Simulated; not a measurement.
Reactions of C$_{2}$H$_{6}$FOY (`C[O][Y]([CH3])[F]`).

Program: an electronic-structure code. Geometries: PBE0-D4/def2-TZVP. ΔE: electronic, gas phase. CCSD(T)/CBS is the MP2 limit (def2-TZVPP, def2-QZVPP) plus CCSD(T) − MP2 in def2-TZVPP, frozen cores. Elements past krypton have def2 core potentials. For Y outer-core shells are correlated without core-valence functions, which leaves a few kJ/mol of doubt a bond. One conformer a species, not always the lowest.

Order these by ΔE at CCSD(T)/CBS, lowest first. (Best estimate.)
A. `C[O][Y]([CH3])[F]` + `C=C[SiH](N)Cl` → `[CH3][Y]([F])[Cl]` + `C=C[SiH](N)OC`
B. `C[O][Y]([CH3])[F]` + `CCNC` → `[CH3][Y]([CH3])[F]` + `CNCOC`
C. `C[O][Y]([CH3])[F]` + `NC(N)O` → `COC(N)N` + `[CH3][Y]([OH])[F]`
D. `C[O][Y]([CH3])[F]` + `CO[Si](N)(F)[SiH3]` → `C[O][Y]([CH3])[O]C` + `N[Si](F)(F)[SiH3]`
E. `C[O][Y]([CH3])[F]` + `CCOBCl` → `CCOB(C)Cl` + `[CH3][Y]([OH])[F]`

E (-26.4 kcal/mol), A (-12.0 kcal/mol), C (-3.5 kcal/mol), D (+3.2 kcal/mol), B (+51.1 kcal/mol).

Largest T1 diagnostic: 0.014, for `C[O][Y]([CH3])[F]`.

Wall-clock times of runs on species here: PBE0-D4/def2-TZVP vibrational analysis (10 runs), 70 s to 2.9 min each. They ran on 2 to 4 threads of various AMD EPYC, Arm Neoverse and Intel Xeon processors (where recorded). Some shared hosts; development build.
